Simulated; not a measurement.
Species: the terbium ion Tb2+. Configuration: [Xe] 4f9.

Method: Dirac Kohn-Sham, PBE, spin-unpolarised, spherical densities, point nucleus; open shells are shared between the two j in proportion to 2j + 1; computed with a radial shooting solver on a logarithmic mesh with Libxc functionals.

Energy parts (Ry):
| part | energy |
|---|---|
| total | -23436.4416 |
| kinetic | 25635.6263 |
| electron-nucleus | -57635.2759 |
| Hartree | 9077.1036 |
| exchange-correlation | -513.8956 |

Orbitals (lengths in bohr, moments of r in powers of bohr; r(max) is where P^2 peaks; r(90%) holds 90 % of the orbital's charge):
orbital,occ.,eigenvalue (Ry),r(max),r(90%),<r^2>,<r>
1s1/2,2,-3808.683,0.01364,0.0389,0.0006315,0.02150
2s1/2,2,-631.8644,0.07766,0.142,0.009827,0.09095
2p1/2,2,-600.4584,0.05859,0.125,0.007124,0.07589
2p3/2,4,-545.5819,0.06451,0.134,0.008354,0.08284
3s1/2,2,-140.9231,0.2200,0.351,0.06537,0.2389
3p1/2,2,-127.2797,0.2073,0.344,0.06079,0.2286
3p3/2,4,-115.9505,0.2197,0.362,0.06780,0.2418
3d3/2,4,-92.47158,0.1744,0.334,0.05394,0.2141
3d5/2,6,-90.00005,0.1779,0.339,0.05589,0.2182
4s1/2,2,-28.71995,0.5051,0.778,0.3311,0.5414
4p1/2,2,-23.37635,0.5089,0.805,0.3480,0.5528
4p3/2,4,-20.85547,0.5355,0.848,0.3868,0.5829
4d3/2,4,-12.06334,0.5421,0.929,0.4433,0.6178
4d5/2,6,-11.60817,0.5508,0.945,0.4588,0.6285
4f5/2,3.85714,-1.26761,0.5530,1.55,1.060,0.8846
4f7/2,5.14286,-1.20969,0.5583,1.59,1.109,0.9021
5s1/2,2,-4.50741,1.183,1.91,1.979,1.326
5p1/2,2,-3.07172,1.294,2.19,2.532,1.493
5p3/2,4,-2.74754,1.375,2.34,2.881,1.592
5d3/2,0,-1.01215,1.923,3.81,7.073,2.456
5d5/2,0,-0.98885,1.968,3.89,7.374,2.509
6s1/2,0,-1.05297,3.096,4.90,13.11,3.427

The highest occupied level is 4f7/2 at -16.459 eV. For comparison, the ionisation energy in NIST's Atomic Spectra Database is 21.82 eV (semi-empirical). In exact Kohn-Sham theory the highest level is minus the ionisation energy, but local and semilocal functionals leave it too shallow, through self-interaction and a potential that decays too fast; potentials with the right tail come closer. Summed over all electrons, <r^2> = 38.91 bohr^2, which gives a Langevin (diamagnetic) susceptibility term of -30.8 x 10^-6 cm^3/mol. The density falls to 0.001 e/bohr^3 at r = 3.43 bohr.

Beside tabulated values, note that spin-unpolarised runs miss the spin-polarisation part of the exchange energy of open shells.

Time and hardware: the calculation behind this took 0.19 s of wall time on one thread (processor not recorded).
